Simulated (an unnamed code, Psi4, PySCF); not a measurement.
aniline (C₆H₇N), singlet, geometry from GFN2-xTB. Base run: MP2/STO-3G (PySCF).

The PySCF input:
```python
from pyscf import gto, scf, mp

mol = gto.Mole()
mol.atom = '''
    N     2.26898850   -0.34589154    0.26581677
    C     0.91756321   -0.12718200    0.07978234
    C     0.32384857    1.05784892    0.51488921
    C    -1.03918263    1.24264988    0.39414758
    C    -1.83576132    0.25579586   -0.16255361
    C    -1.25309513   -0.92291663   -0.59783701
    C     0.10910245   -1.11615687   -0.48096117
    H     2.68780582   -1.05943881   -0.30846466
    H     2.83930297    0.47425910    0.39407885
    H     0.94292242    1.83040004    0.94949780
    H    -1.48309267    2.16698132    0.73495964
    H    -2.90066566    0.40457570   -0.25771264
    H    -1.86492136   -1.69850304   -1.03570909
    H     0.56087799   -2.03726852   -0.82217146
'''
mol.basis = 'sto-3g'
mol.verbose = 4
mol.build()

mf = scf.RHF(mol)
mf.kernel()

pt = mp.MP2(mf)
pt.kernel()
print('E(MP2) = %.10f' % pt.e_tot)
```

The same geometry, method and basis name were run in the unnamed code and Psi4 and PySCF, at each program's defaults and at the settings that a row names. The base is PySCF at its defaults. Differences at the defaults can come from grids, fitting, cores and function types together.

```json
[
 {"code and settings": "PySCF, defaults (exact integrals, spherical functions, all electrons correlated)", "ΔE vs base (µEh)": "0.0", "basis functions": "42", "E (Eh)": "-282.59743", "SCF cycles": "10"},
 {"code and settings": "Psi4, defaults (density fitting with its default set, spherical functions, all electrons correlated)", "ΔE vs base (µEh)": "-732", "basis functions": "42", "E (Eh)": "-282.59816", "SCF cycles": "12"},
 {"code and settings": "unnamed code, defaults (factorised integrals, spherical functions, frozen core)", "ΔE vs base (µEh)": "3162", "basis functions": "42", "E (Eh)": "-282.59426", "SCF cycles": "-"},
 {"code and settings": "PySCF, frozen core", "ΔE vs base (µEh)": "3124", "basis functions": "42", "E (Eh)": "-282.59430", "SCF cycles": "10"},
 {"code and settings": "Psi4, exact integrals, spherical functions, frozen core", "ΔE vs base (µEh)": "3124", "basis functions": "42", "E (Eh)": "-282.59430", "SCF cycles": "12"},
 {"code and settings": "unnamed code, high accuracy, frozen core", "ΔE vs base (µEh)": "3124", "basis functions": "42", "E (Eh)": "-282.59430", "SCF cycles": "-"}
]
```
